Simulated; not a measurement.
All-electron atom: Rn I in [Rn]. All-electron calculation, Dirac Kohn-Sham, PBE, spin-unpolarised, spherical densities, finite nucleus; Fermi nuclear charge, rms radius 5.6915 fm. Program: a radial shooting solver on a logarithmic mesh with Libxc functionals.

Unscreened Slater integrals over Kohn-Sham orbitals (eV). Large and small components are both included.

\begin{tabular}{lr}
integral & value \\ \hline
F0(6p3/2,6p3/2) & 9.4829 \\
F2(6p3/2,6p3/2) & 5.0597 \\
F0(6p3/2,6p1/2) & 10.142 \\
G2(6p3/2,6p1/2) & 5.1926 \\
F0(6p3/2,6s1/2) & 10.803 \\
G1(6p3/2,6s1/2) & 6.1447 \\
F0(6p3/2,5d5/2) & 11.891 \\
F2(6p3/2,5d5/2) & 3.4919 \\
G1(6p3/2,5d5/2) & 1.0987 \\
G3(6p3/2,5d5/2) & 0.98991 \\
F0(6p1/2,6p1/2) & 10.999 \\
F0(6p1/2,6s1/2) & 11.898 \\
G1(6p1/2,6s1/2) & 7.9135 \\
F0(6p1/2,5d5/2) & 13.508 \\
G3(6p1/2,5d5/2) & 1.6311 \\
F0(6s1/2,6s1/2) & 13.108 \\
F0(6s1/2,5d5/2) & 15.550 \\
G2(6s1/2,5d5/2) & 3.0156 \\
F0(5d5/2,5d5/2) & 22.435 \\
F2(5d5/2,5d5/2) & 11.827 \\
F4(5d5/2,5d5/2) & 7.9744 \\
\end{tabular}

The calculation behind this took 0.23 s of wall time on one thread of Arm Neoverse N1. The host was shared with other jobs.
